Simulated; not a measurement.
Input (LC-wPBE/def2-TZVPD) for TeH⁺ as a restricted closed-shell singlet, with both π electrons in one of the two π orbitals. This is not the ground state, which is a triplet (³Σ⁻):

Input:
```yaml
crystal:
  periodic: [false, false, false]
  atoms:
    - {symbol: Te, position_ang: [-0.00000000, -0.00000000, -0.03157231]}
    - {symbol: H, position_ang: [0.00000000, 0.00000000, 1.64175989]}
basis:
  gaussian:
    orbitals: def2-TZVPD
hamiltonian:
  xc: {name: LC-wPBE}
total_charge: 1
output: {forces: true}
```

End of the output:

```
integrals: 0.01 GiB planned
500 factors; their error is unknown
integrals: 0.04 GiB planned
195 factors; integrals over basis functions are off by at most 1.0e-4 eV
mean field: 0.15 GiB planned
mean field evaluation 1: about -7299.1876 eV, gradient 1.0e1 eV
mean field evaluation 2: about -7299.3501 eV, gradient 4.2e0 eV
mean field evaluation 4: about -7299.3706 eV, gradient 1.4e-1 eV
mean field evaluation 8: about -7299.3597 eV, gradient 2.5e-2 eV
mean field -7299.35974125 eV, -268.2465228071 hartree, gradient 2.4e-5 eV, S^2 0.000000; 0 other end points of the search recorded, 0 dependent functions left out
the calculation of the forces begins
reference -7299.35974125 eV, -268.2465228072 hartree; 12, 12 occupied and 56, 56 virtual orbitals, 500 factors
Total energy: -7299.35974125 eV, -268.2465228072 hartree
Atom 0 at    -0.000000    -0.000000    -0.031572 Å, force     0.000000     0.000000     0.338936 eV/Å
Atom 1 at     0.000000     0.000000     1.641760 Å, force    -0.000000    -0.000000    -0.338936 eV/Å
Dipole moment:     0.000000    -0.000000     0.146443 e Å
```
